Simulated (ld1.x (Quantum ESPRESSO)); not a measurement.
## Se (Z = 34): ultrasoft pseudisation with LDA (PZ), scalar-relativistic reference atom.

Se (Z = 34), ultrasoft, made with ld1.x (Quantum ESPRESSO) 7.5 (LDA (PZ), scalar-relativistic). Core [Ne], reference 3s2 3p6 3d10 4s2 4p3.5 (charge +0.5). Waves: 3s (bound): rcut 0.75, rcutus 0.80 bohr; 4s (bound): rcut 0.75, rcutus 0.80 bohr; 3p (bound): rcut 0.30, rcutus 0.35 bohr; 4p (bound): rcut 0.30, rcutus 0.35 bohr; 3d (bound): rcut 0.70, rcutus 0.95 bohr; 3d channel at -2 Ry: rcut 0.70, rcutus 0.95 bohr. Local part: all-electron potential smoothed inside 0.40 bohr (lloc = -1). Core correction: Bessel-smoothed model core, default radius (core density twice the valence density). Augmentation charge: built from norm-conserving waves at rcut, not smoothed further.

All-electron outer shells of the reference configuration (LDA (PZ), scalar-relativistic, ld1.x):

```json
{"shell": "2p", "level (eV)": "-1417.96", "outermost node (bohr)": "–", "outermost maximum (bohr)": "0.13"}
{"shell": "3s", "level (eV)": "-217.68", "outermost node (bohr)": "0.24", "outermost maximum (bohr)": "0.50"}
{"shell": "3p", "level (eV)": "-157.72", "outermost node (bohr)": "0.21", "outermost maximum (bohr)": "0.50"}
{"shell": "3d", "level (eV)": "-58.39", "outermost node (bohr)": "–", "outermost maximum (bohr)": "0.45"}
{"shell": "4s", "level (eV)": "-22.10", "outermost node (bohr)": "0.70", "outermost maximum (bohr)": "1.49"}
{"shell": "4p", "level (eV)": "-10.95", "outermost node (bohr)": "0.74", "outermost maximum (bohr)": "1.77"}
```

(1) Does this generation succeed?

Answers

(1) No. ld1.x (Quantum ESPRESSO) 7.5 stopped with "compute_chi: chi too large beyond r_c": the function χ = (ε − T − V_loc)φ does not vanish beyond the cutoff radius.

Cost: the calculation behind this lasted 0.26 s of wall time on one thread (processor not recorded).
